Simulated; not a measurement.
C2H2, charge +1, doublet, at a GFN2-xTB geometry (a state made from the parent by changing its charge; the spin is typed, not shown lowest).

The program was given this input:
Input:
```yaml
crystal:
  periodic: [false, false, false]
  atoms:
    - {symbol: C, position_ang: [-0.00551819, 0.03208200, 0.61232370]}
    - {symbol: C, position_ang: [-0.01710497, 0.04493818, -0.61130026]}
    - {symbol: H, position_ang: [0.05212052, -0.21358621, -1.66624117]}
    - {symbol: H, position_ang: [0.08361842, -0.24853489, 1.66010049]}
basis:
  gaussian:
    orbitals: 6-31G__.json
total_charge: 1
magnetization: {spin_polarized: true, initial_magnetization: 1}
correlation: {method: ccsd_t}
accuracy: high
```
The basis file holds 6-31G** in the JSON format of the Basis Set Exchange.

Task: What does this run give for the SCF-reference <S^2>, total energy, T1 diagnostic, MP2 correlation energy, coupled-cluster correlation energy (without the perturbative part)?

Result: 
```yaml
SCF-reference <S^2>: 0.755
total_energy: -76.7024 Eh
T1 diagnostic: 0.012
MP2 correlation energy: -0.2089 Eh
coupled-cluster correlation energy (without the perturbative part): -0.2340 Eh
```
